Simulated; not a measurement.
Values are calculated unless marked as measured or tabulated.
Species: the thallium ion Tl4+. Configuration: [Xe] 4f14 5d9.

Code: a radial shooting solver on a logarithmic mesh with Libxc functionals. Model: Dirac Kohn-Sham, B86b exchange with PBE correlation, spin-unpolarised, spherical densities, finite nucleus; open shells fill j = l - 1/2 first; Fermi nuclear charge, rms radius 5.4759 fm.

Energy parts (eV):
total: -551874.84
kinetic: 638938.58
electron-nucleus: -1390460.58
Hartree: 210038.23
exchange-correlation: -10391.08

Orbitals (lengths in bohr, moments of r in powers of bohr):
| orbital | occ. | eigenvalue (eV) | <1/r> | small-component weight |
|---|---|---|---|---|
| 1s1/2 | 2 | -85486.21 | 99.36 | 9.51e-02 |
| 2s1/2 | 2 | -15246.99 | 24.53 | 2.19e-02 |
| 2p1/2 | 2 | -14642.89 | 24.49 | 2.20e-02 |
| 2p3/2 | 4 | -12577.14 | 19.69 | 1.94e-02 |
| 3s1/2 | 2 | -3674.298 | 8.998 | 7.35e-03 |
| 3p1/2 | 2 | -3400.615 | 8.913 | 7.30e-03 |
| 3p3/2 | 4 | -2941.361 | 7.659 | 6.55e-03 |
| 3d3/2 | 4 | -2487.813 | 7.558 | 6.44e-03 |
| 3d5/2 | 6 | -2389.731 | 7.276 | 6.24e-03 |
| 4s1/2 | 2 | -856.0105 | 3.817 | 2.52e-03 |
| 4p1/2 | 2 | -737.8401 | 3.708 | 2.42e-03 |
| 4p3/2 | 4 | -626.1924 | 3.274 | 2.13e-03 |
| 4d3/2 | 4 | -432.8749 | 3.075 | 1.93e-03 |
| 4d5/2 | 6 | -412.0396 | 2.976 | 1.86e-03 |
| 5s1/2 | 2 | -176.3941 | 1.574 | 6.64e-04 |
| 4f5/2 | 6 | -162.5296 | 2.626 | 1.49e-03 |
| 4f7/2 | 8 | -157.9262 | 2.588 | 1.46e-03 |
| 5p1/2 | 2 | -136.5730 | 1.453 | 5.80e-04 |
| 5p3/2 | 4 | -116.1128 | 1.296 | 4.92e-04 |
| 5d3/2 | 4 | -60.8464 | 1.023 | 3.18e-04 |
| 5d5/2 | 5 | -58.3842 | 0.9889 | 3.00e-04 |
| 6s1/2 | 0 | -46.8359 | 0.6249 | 1.35e-04 |
| 6p1/2 | 0 | -37.1008 | 0.5467 | 1.06e-04 |
| 6p3/2 | 0 | -34.0245 | 0.5024 | 9.31e-05 |

The highest occupied level is 5d5/2 at -58.384 eV. The density falls to 0.001 e/bohr^3 at r = 3.04 bohr.

Cost: the run behind this needed 0.16 s of wall time on one thread (processor not recorded).
